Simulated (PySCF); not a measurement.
## How methods differ on the ionisation energy of Cm⁸⁰⁺

Cm⁸⁰⁺ [Ne] 3s2 3p4 (3P) → Cm⁸¹⁺ [Ne] 3s2 3p3 (4S), as a difference of total energies. Computed with PySCF 2.14 in an uncontracted even-tempered set (16 s from 28 bohr⁻², ratio 2.5; 13 p from 37 bohr⁻², ratio 2.5; 4 d from 140 bohr⁻², ratio 2.7; 4 f from 220 bohr⁻², ratio 2.7), with the spin-free X2C one-electron Hamiltonian (Gaussian nucleus). Correlated levels: outer shells: 1s2 frozen; virtual orbitals above 40 to 60 times the deepest correlated orbital energy dropped. The calculations carry no spin-orbit coupling.

| method | ionisation energy (eV) |
| --- | --- |
| UHF | 11458.6 |
| LDA | 11460.5 |
| PBE | 11463.2 |
| PBE0 | 11462.6 |
| r2SCAN | 11462.6 |
| MN15 | 11486.1 |
| TPSSh | 11463.5 |
| MP2 (outer shells) | 11460.1 |
| SCS-MP2 (outer shells) | 11460.1 |

Spin-orbit coupling is strong in these open shells (close to jj coupling). The scalar numbers leave it out and a first-order estimate fails, so it can dominate the gap to the real levels.

The ground level that NIST lists for one species does not belong to the high-spin term computed here, so part of any gap is the choice of state.

Breit and QED terms and the two-electron picture change are absent.

For comparison: 11100 ± 150 eV (theoretical estimate listed by NIST; NIST Atomic Spectra Database, ionization energies).
